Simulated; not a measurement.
Relaxation of AsH4 (start shape: square planar). Method: frozen-core CCSD(T)/def2-TZVP, unrestricted as run.

Input:
```yaml
crystal:
  periodic: [false, false, false]
  atoms:
    - { symbol: As, position_ang: [0.0, 0.0, 0.0] }
    - { symbol: H, position_ang: [1.5897, 0.0, 0.0] }
    - { symbol: H, position_ang: [0.0, 1.5897, 0.0] }
    - { symbol: H, position_ang: [-1.5897, 0.0, 0.0] }
    - { symbol: H, position_ang: [0.0, -1.5897, 0.0] }
basis:
  gaussian: { orbitals: def2-TZVP }
correlation:
  method: ccsd_t
scf:
  omitted_lower_state_checks: [cluster_reference, increment]
magnetization:
  spin_polarized: true
  initial_magnetization: 1
relax:
  f_tol: 0.004
  max_steps: 150
  escape_saddle: false
```

Output:

```
[...]
perturbative tasks: 39984 of 47040
perturbative tasks: 42336 of 47040
perturbative tasks: 44688 of 47040
perturbative correction -0.26253574 eV, -0.0096480106 hartree
the calculation of the forces begins
relax step   1: F+E_penalty+E_count = -60862.99829956 eV  Δ(F+E_penalty+E_count) = +0.000e0 eV  max|allowed force component| = 3.114e-1 eV/Å  Δτ_max = 0.0000 Å  (140 SCF iters, accepted)
these checks for a lower state are left out or cut short: starts, cluster_reference, orbital_swaps, neighbouring_geometries, increment
integrals: 0.07 GiB planned
558 factors; integrals over basis functions are off by at most 4.0e-4 eV
mean field: 0.17 GiB planned
mean field -60854.36624482 eV, -2236.3567109260 hartree, gradient 2.2e-6 eV, S^2 0.766016; 0 other end points of the search recorded, 0 dependent functions left out
9 core orbitals not correlated
reference -60854.36624482 eV, -2236.3567109260 hartree; 10, 9 occupied and 53, 54 virtual orbitals, 558 factors
densities: 0.38 GiB planned
second order -7.64929431 eV of doubles, -0.00000000 eV of singles
coupled cluster: 0.29 GiB planned
cycle   1  -8.00583685 eV  change   -3.6e-1 eV  update   7.2e-2  0.43 s
cycle   2  -8.35909977 eV  change   -3.5e-1 eV  update   2.7e-2  0.43 s
cycle   3  -8.38474741 eV  change   -2.6e-2 eV  update   1.1e-2  0.44 s
cycle   4  -8.38816122 eV  change   -3.4e-3 eV  update   3.8e-3  0.40 s
cycle   5  -8.38833587 eV  change   -1.7e-4 eV  update   9.9e-4  0.43 s
cycle   6  -8.38822913 eV  change    1.1e-4 eV  update   2.8e-4  0.41 s
cycle   7  -8.38832481 eV  change   -9.6e-5 eV  update   7.5e-5  0.42 s
cycle   8  -8.38832923 eV  change   -4.4e-6 eV  update   2.1e-5  0.47 s
cycle   9  -8.38832495 eV  change    4.3e-6 eV  update   6.5e-6  0.52 s
cycle  10  -8.38832444 eV  change    5.1e-7 eV  update   1.9e-6  0.38 s
cycle  11  -8.38832456 eV  change   -1.3e-7 eV  update   6.1e-7  0.40 s
cycle  12  -8.38832437 eV  change    1.9e-7 eV  update   1.6e-7  0.40 s
perturbative tasks: 0 of 47040
perturbative tasks: 2352 of 47040
perturbative tasks: 4704 of 47040
perturbative tasks: 7056 of 47040
perturbative tasks: 9408 of 47040
perturbative tasks: 11760 of 47040
perturbative tasks: 14112 of 47040
perturbative tasks: 16464 of 47040
perturbative tasks: 18816 of 47040
perturbative tasks: 21168 of 47040
perturbative tasks: 23520 of 47040
perturbative tasks: 25872 of 47040
perturbative tasks: 28224 of 47040
perturbative tasks: 30576 of 47040
perturbative tasks: 32928 of 47040
perturbative tasks: 35280 of 47040
perturbative tasks: 37632 of 47040
perturbative tasks: 39984 of 47040
perturbative tasks: 42336 of 47040
perturbative tasks: 44688 of 47040
perturbative correction -0.25707711 eV, -0.0094474096 hartree
the calculation of the forces begins
relax step   2: F+E_penalty+E_count = -60863.01164630 eV  Δ(F+E_penalty+E_count) = -1.335e-2 eV  max|allowed force component| = 1.800e-2 eV/Å  Δτ_max = 0.0199 Å  (34 SCF iters, accepted)
these checks for a lower state are left out or cut short: starts, cluster_reference, orbital_swaps, neighbouring_geometries, increment
integrals: 0.07 GiB planned
558 factors; integrals over basis functions are off by at most 4.0e-4 eV
mean field: 0.17 GiB planned
mean field -60854.36779805 eV, -2236.3567680065 hartree, gradient 2.3e-6 eV, S^2 0.765980; 0 other end points of the search recorded, 0 dependent functions left out
9 core orbitals not correlated
reference -60854.36779805 eV, -2236.3567680065 hartree; 10, 9 occupied and 53, 54 virtual orbitals, 558 factors
densities: 0.38 GiB planned
second order -7.64899370 eV of doubles, -0.00000000 eV of singles
coupled cluster: 0.29 GiB planned
cycle   1  -8.00523180 eV  change   -3.6e-1 eV  update   7.2e-2  0.43 s
cycle   2  -8.35799894 eV  change   -3.5e-1 eV  update   2.7e-2  0.45 s
cycle   3  -8.38357780 eV  change   -2.6e-2 eV  update   1.1e-2  0.43 s
cycle   4  -8.38696144 eV  change   -3.4e-3 eV  update   3.8e-3  0.44 s
cycle   5  -8.38713467 eV  change   -1.7e-4 eV  update   9.8e-4  0.43 s
cycle   6  -8.38702711 eV  change    1.1e-4 eV  update   2.8e-4  0.43 s
cycle   7  -8.38712267 eV  change   -9.6e-5 eV  update   7.5e-5  0.39 s
cycle   8  -8.38712680 eV  change   -4.1e-6 eV  update   2.0e-5  0.36 s
cycle   9  -8.38712253 eV  change    4.3e-6 eV  update   6.5e-6  0.43 s
cycle  10  -8.38712205 eV  change    4.8e-7 eV  update   1.9e-6  0.41 s
cycle  11  -8.38712224 eV  change   -1.9e-7 eV  update   6.0e-7  0.36 s
cycle  12  -8.38712206 eV  change    1.8e-7 eV  update   1.5e-7  0.35 s
perturbative tasks: 0 of 47040
perturbative tasks: 2352 of 47040
perturbative tasks: 4704 of 47040
perturbative tasks: 7056 of 47040
perturbative tasks: 9408 of 47040
perturbative tasks: 11760 of 47040
perturbative tasks: 14112 of 47040
perturbative tasks: 16464 of 47040
perturbative tasks: 18816 of 47040
perturbative tasks: 21168 of 47040
perturbative tasks: 23520 of 47040
perturbative tasks: 25872 of 47040
perturbative tasks: 28224 of 47040
perturbative tasks: 30576 of 47040
perturbative tasks: 32928 of 47040
perturbative tasks: 35280 of 47040
perturbative tasks: 37632 of 47040
perturbative tasks: 39984 of 47040
perturbative tasks: 42336 of 47040
perturbative tasks: 44688 of 47040
perturbative correction -0.25676797 eV, -0.0094360488 hartree
the calculation of the forces begins
relax step   3: F+E_penalty+E_count = -60863.01168809 eV  Δ(F+E_penalty+E_count) = -4.179e-5 eV  max|allowed force component| = 2.141e-4 eV/Å  Δτ_max = 0.0012 Å  (36 SCF iters, accepted)
these checks for a lower state are left out or cut short: cluster_reference, increment
integrals: 0.07 GiB planned
558 factors; integrals over basis functions are off by at most 4.0e-4 eV
mean field: 0.17 GiB planned
mean field evaluation 64: about -60852.9913 eV, gradient 1.2e0 eV
mean field -60854.36779805 eV, -2236.3567680065 hartree, gradient 2.3e-6 eV, S^2 0.765980; 5 other end points of the search recorded, 0 dependent functions left out
9 core orbitals not correlated
reference -60854.36779805 eV, -2236.3567680065 hartree; 10, 9 occupied and 53, 54 virtual orbitals, 558 factors
densities: 0.38 GiB planned
second order -7.64899370 eV of doubles, -0.00000000 eV of singles
coupled cluster: 0.29 GiB planned
cycle   1  -8.00523180 eV  change   -3.6e-1 eV  update   7.2e-2  0.33 s
cycle   2  -8.35799894 eV  change   -3.5e-1 eV  update   2.7e-2  0.34 s
cycle   3  -8.38357780 eV  change   -2.6e-2 eV  update   1.1e-2  0.32 s
cycle   4  -8.38696144 eV  change   -3.4e-3 eV  update   3.8e-3  0.43 s
cycle   5  -8.38713467 eV  change   -1.7e-4 eV  update   9.8e-4  0.34 s
cycle   6  -8.38702712 eV  change    1.1e-4 eV  update   2.8e-4  0.38 s
cycle   7  -8.38712269 eV  change   -9.6e-5 eV  update   7.5e-5  0.33 s
cycle   8  -8.38712679 eV  change   -4.1e-6 eV  update   2.0e-5  0.32 s
cycle   9  -8.38712257 eV  change    4.2e-6 eV  update   6.5e-6  0.26 s
cycle  10  -8.38712208 eV  change    4.9e-7 eV  update   1.9e-6  0.33 s
cycle  11  -8.38712220 eV  change   -1.2e-7 eV  update   6.0e-7  0.32 s
cycle  12  -8.38712201 eV  change    1.9e-7 eV  update   1.5e-7  0.34 s
perturbative tasks: 0 of 47040
perturbative tasks: 2352 of 47040
perturbative tasks: 4704 of 47040
perturbative tasks: 7056 of 47040
perturbative tasks: 9408 of 47040
perturbative tasks: 11760 of 47040
perturbative tasks: 14112 of 47040
perturbative tasks: 16464 of 47040
perturbative tasks: 18816 of 47040
perturbative tasks: 21168 of 47040
perturbative tasks: 23520 of 47040
perturbative tasks: 25872 of 47040
perturbative tasks: 28224 of 47040
perturbative tasks: 30576 of 47040
perturbative tasks: 32928 of 47040
perturbative tasks: 35280 of 47040
perturbative tasks: 37632 of 47040
perturbative tasks: 39984 of 47040
perturbative tasks: 42336 of 47040
perturbative tasks: 44688 of 47040
perturbative correction -0.25676796 eV, -0.0094360484 hartree
the calculation of the forces begins
Total energy: -60863.01168802 eV, -2236.6744251037 hartree
Atom 0 at    -0.000000    -0.000000     0.000000 Å, force     0.000000     0.000000    -0.000000 eV/Å
Atom 1 at     1.568580     0.000000    -0.000000 Å, force     0.000214     0.000000     0.000000 eV/Å
Atom 2 at     0.000000     1.568580     0.000000 Å, force     0.000000     0.000214    -0.000000 eV/Å
Atom 3 at    -1.568580     0.000000    -0.000000 Å, force    -0.000214     0.000000    -0.000000 eV/Å
Atom 4 at     0.000000    -1.568580     0.000000 Å, force     0.000000    -0.000214    -0.000000 eV/Å
Dipole moment:    -0.000000    -0.000000     0.000000 e Å
Checks for a lower state left out: cluster_reference, increment
```

Vibrations at the relaxed geometry, end of the output:

```
perturbative tasks: 39984 of 47040
perturbative tasks: 42336 of 47040
perturbative tasks: 44688 of 47040
perturbative correction -0.25667348 eV, -0.0094325764 hartree
the calculation of the forces begins
WARN: phonons: modes at or below zero, which the zero-point energy, F, S and C_V leave out: 1, the lowest at -1818.30 cm⁻¹ …
Total energy: -60863.01168798 eV, -2236.6744251024 hartree
Atom 0 at     0.000000     0.000000     0.000000 Å, force     0.000000     0.000000    -0.000000 eV/Å
Atom 1 at     1.568580     0.000000     0.000000 Å, force     0.000215     0.000000     0.000000 eV/Å
Atom 2 at     0.000000     1.568580     0.000000 Å, force     0.000000     0.000215    -0.000000 eV/Å
Atom 3 at    -1.568580     0.000000     0.000000 Å, force    -0.000215     0.000000     0.000000 eV/Å
Atom 4 at     0.000000    -1.568580     0.000000 Å, force     0.000000    -0.000215    -0.000000 eV/Å
Dipole moment:     0.000000    -0.000000     0.000000 e Å
Vibrations: -1818.30 263.70 1151.70 1151.70 1435.60 1835.61 1883.46 1883.46 2050.69 cm⁻¹, zero-point energy 0.722574 eV
Checks for a lower state left out: cluster_reference, increment
```

Outcome: the intended bonds are there, in a shape that is square planar; first-order saddle, 1818i cm⁻¹. The symmetry of the start probably held the run here. Following the imaginary modes down leads 166.9 kJ/mol lower, to a minimum (same bonds, four-coordinate with largest angles of 173° and 97°; C2v). <S²> of the reference = 0.77 at the square planar saddle and 0.80 at the C2v minimum. Bonds are judged by distance (1.2 times the sum of covalent radii, 1.32 for bridging hydrogen, 1.5 where pieces are held stiffly; atoms across a flat four-ring of two O, N, S or halogen bridges, and doubly bridged s-block atoms, are not joined).
